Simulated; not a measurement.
The input (input.yaml):

```yaml
crystal:
  periodic: [false, false, false]
  atoms:
    - { symbol: Ta, position_ang: [0.0, 0.0, 0.0] }
    - { symbol: F, position_ang: [2.28, 0.0, 0.0] }
    - { symbol: Cl, position_ang: [0.0, 0.0, 2.47] }
    - { symbol: Cl, position_ang: [0.0, 0.0, -2.47] }
    - { symbol: Cl, position_ang: [-1.235, 2.139, 0.0] }
    - { symbol: Cl, position_ang: [-1.235, -2.139, 0.0] }
    - { symbol: O, position_ang: [0.7315, -1.8635, 1.1725] }
    - { symbol: Al, position_ang: [0.0236, -3.4918, 1.0465] }
    - { symbol: H, position_ang: [0.7561, -4.5995, 0.228] }
    - { symbol: H, position_ang: [-1.3292, -3.8111, 1.7545] }
    - { symbol: H, position_ang: [1.9139, -1.1026, 0.6938] }
basis:
  gaussian: { orbitals: def2-SVP }
hamiltonian:
  xc: pbe
relax:
  f_tol: 0.15
  max_steps: 25
  restrain:
    - { distance: [0, 6], at: 2.02, k: 30.0 }
    - { distance: [10, 1], at: 0.92, k: 30.0 }
    - { distance: [0, 1], at: 3.13, k: 30.0 }
    - { distance: [10, 6], at: 2.21, k: 30.0 }
```

Launched with:

```bash
$ dft run input.yaml --threads 4 --pin off --max-ram 5120MiB --backend cpu --events-out ev --progress --plain --runs-dir out
```

Hardware: 4 threads of Arm Neoverse V1, on a shared host.

Q: Roughly how long does this run take, and how much memory?

A: 73 s, with a peak of 0.29 GiB, for 17 ionic steps.
